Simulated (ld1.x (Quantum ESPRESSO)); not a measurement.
## Pseudopotential generation for U (Z = 92): TM, PBE, scalar-relativistic.

| Property | Result |
| --- | --- |
| Element | uranium (U) |
| Generator | ld1.x (Quantum ESPRESSO) 7.5 |
| Type | norm-conserving Troullier–Martins (Kleinman–Bylander form) |
| Functional | PBE |
| Relativity | scalar-relativistic |
| Frozen core | [Xe] 4f14 5d10 6s2 |
| Valence charge | 12 |
| Reference configuration | 5f4 6p6 6d0 7s2 7p0 |
| Partial waves | 7s (bound): rc 3.10 bohr; 6p (bound): rc 2.05 bohr; 6d (bound, empty): rc 2.45 bohr; 5f (bound): rc 1.35 bohr |
| Local potential | all-electron potential smoothed inside 1.05 bohr (lloc = -1) |
| Core correction | a·sin(br)/r model core, default radius (core density twice the valence density) |

All-electron outer shells of the reference configuration (PBE, scalar-relativistic, ld1.x):

| shell | level (eV) | outermost node (bohr) | outermost maximum (bohr) |
| --- | --- | --- | --- |
| 5d | -95.35 | 0.43 | 0.80 |
| 6s | -45.35 | 0.78 | 1.35 |
| 6p | -21.32 | 0.89 | 1.63 |
| 7s | -3.82 | 1.77 | 3.59 |
| 6d | -1.60 | 1.08 | 2.53 |
| 7p | -1.03 | 2.27 | 5.22 |
| 5f | -0.81 | 0.44 | 1.08 |

Question: Does the generator finish with these settings?

Answer: Yes, a potential is produced.

Question: Estimate the cutoffs (Ry, on a coarse ladder) from which the occupation-weighted sum of valence levels, in a spherical-Bessel basis at the reference potential, stays within 10 and 1 mRy of its value at 400 Ry.

Answer: 110 Ry and 140 Ry.

Question: Does the potential have ghost states?

Answer: Ghost states, extra bound levels that the all-electron valence spectrum of the same l lacks: s at -542.1 eV, p at -230.9 eV, s at -148.3 eV, d at -73.1 eV. A true bound ghost makes a file unfit for plane-wave use.

Question: Which valence shell sets the plane-wave cutoff?

Answer: 5f: its level needs 120 Ry to come within 1 mRy, against 45 Ry for 6p.

Its largest configuration-test error is +81 meV (5f3 6p6 6d0 7s0 7p0). 5 of 7 tests not solved or not reliable. Not counted: 5f3 6p5 6d1 7s2 7p0 (solver errors, printed error -762 eV); 5f3 6p6 6d1 7s0 7p0 (solver errors, printed error -3.9 eV); 5f3 6p6 6d1 7s1 7p0 (solver errors, printed error -3.4 eV); 2 more.

Cost: the run behind this took 3.1 s (wall time) on one thread (processor not recorded).
